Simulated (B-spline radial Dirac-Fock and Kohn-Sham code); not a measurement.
**Levels of muonic ²²³Fr**

Nucleus: ²²³Fr, Fermi distribution (skin thickness 2.3 fm), rms radius 5.6951 fm (measured, Angeli and Marinova 2013).

These are calculated numbers from an atomic code on a B-spline grid; the model is the Dirac equation of a negative muon with reduced mass in the field of a spherical finite nucleus, with the Uehling potential to all orders; nuclear polarisation, deformation, hyperfine structure, self-energy, higher-order vacuum polarisation, relativistic recoil and electron screening are left out.

```
level  binding (keV)  point nucleus, no QED (keV)  vacuum polarisation (keV)  ⟨r⟩ (fm)
1s1/2          11350                        24010                     70.721       8.1
2s1/2           3953                         6184                     21.286      23.4
2p1/2           5365                         6184                     36.123      14.7
2p3/2           5159                         5462                     33.404      15.4
3s1/2           1955                         2664                      8.432      47.7
3p1/2           2392                         2664                     12.181      36.3
3p3/2           2340                         2449                     11.620      37.1
3d3/2           2454                         2449                     12.359      29.3
3d5/2           2400                         2392                     11.525      30.3
```

Q: By how much does the finite nuclear size lower the 1s binding energy?

A: By 12730 keV, 53.02 % of the point-nucleus value (point value plus vacuum polarisation less the binding energy). The 1s orbit has ⟨r⟩ = 8.1 fm.
